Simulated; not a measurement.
Reaction (formal exchange of groups at the Si–N bond): `C=N[SiH](N)F` + CH₄ → `C=N[SiH](C)F` + NH₃

Computed with an electronic-structure code on PBE0-D4/def2-TZVP structures; ΔE is electronic, products minus reactants. CBS: MP2 limit from def2 TZ/QZ plus the TZ coupled-cluster correction, frozen cores. This one scheme is used for every species. Functionals use def2-TZVPP. Each species was taken in one conformer, which may not be the lowest.

`C=N[SiH](N)F`:

Z-matrix (Å, degrees):
```
Si
N 1 1.729
F 1 1.608 2 110.4
N 1 1.689 2 106.5 3 122.5
H 1 1.476 2 110.7 3 -115.1
C 2 1.258 1 124.5 3 4.3
H 4 1.005 1 121.7 2 -18.0
H 4 1.005 1 123.7 2 177.2
H 6 1.097 2 120.2 1 179.2
H 6 1.100 2 124.2 1 -0.8
```

CH₄:

```xyz
5

C     0.000    0.000    0.000
H    -0.913   -0.052   -0.592
H     0.653   -0.831   -0.265
H    -0.250   -0.058    1.059
H     0.510    0.941   -0.202
```

`C=N[SiH](C)F`:

Cartesian coordinates in Å:
```
C -1.418 -0.981 -1.390
N -1.145 -0.068 -0.570
Si 0.401 0.609 -0.217
C 0.785 0.361 1.575
F 1.563 -0.079 -1.091
H -2.454 -1.320 -1.516
H -0.672 -1.487 -2.019
H 0.353 2.035 -0.612
H 1.754 0.798 1.826
H 0.814 -0.703 1.820
H 0.020 0.834 2.195
```

NH₃:

```xyz
4

N    -0.043    0.258   -0.104
H     0.910   -0.052   -0.251
H    -0.218    0.221    0.893
H    -0.649   -0.427   -0.538
```

| level | ΔE (kJ/mol) | difference from CCSD(T)/CBS |
| --- | --- | --- |
| LDA (SPW92) | 62.2 | -2.1 |
| PBE-D4 | 57.5 | -6.8 |
| BLYP-D4 | 63.7 | -0.6 |
| CAM-B3LYP-D4 | 69.2 | 4.9 |
| PBE | 57.7 | -6.6 |
| BHLYP | 71.0 | 6.7 |
| CAM-B3LYP | 69.6 | 5.3 |
| CCSD(T)/def2-SVP | 65.3 | 1.0 |
| HF/def2-TZVPP | 75.0 | 10.7 |
| HF/def2-QZVPP | 75.4 | 11.1 |
| CCSD(T)/CBS | 64.3 | 0 |

Largest T1 diagnostic among the species: 0.012.

Leaving LDA and LC-ωPBE aside and taking each functional with its dispersion term where it has one, the values, not all of them listed here, spread over 13.0 kJ/mol, from revPBE-D4 to BHLYP-D4. LDA lies +4.4 kJ/mol from PBE without D4. From PBE to PBE0 (25 % exact exchange), in def2-TZVPP and without D4, ΔE moves by +3.4 kJ/mol. In def2-TZVPP, CCSD(T) changes the Hartree–Fock value by −10.8 kJ/mol (the triples alone add −1.2 kJ/mol) and MP2 changes it by −8.8 kJ/mol.

CCSD(T)/CBS has its own doubt, a few kJ/mol and more with outer-core shells, so smaller differences from it don't rank the levels.

Wall-clock times of runs on species here (4 to 11 atoms): revPBE-D4/def2-TZVPP single point (4 runs), 0.25 to 1.7 s each; PBE-D4/def2-TZVPP single point (4 runs), 0.3 to 2.1 s each; BHLYP-D4/def2-TZVPP single point (4 runs), 0.25 to 2.7 s each; B3LYP-D4/def2-TZVPP single point (4 runs), 0.4 to 3.8 s each; PBE0-D4/def2-TZVP relaxation (4 runs), 0.85 to 59 s each; PBE0-D4/def2-TZVP vibrational analysis (4 runs), 1.7 s to 2.3 min each. They ran on 2 to 4 threads of various AMD EPYC and Arm Neoverse processors (where recorded). Some hosts were shared with other jobs. The program was a development build.
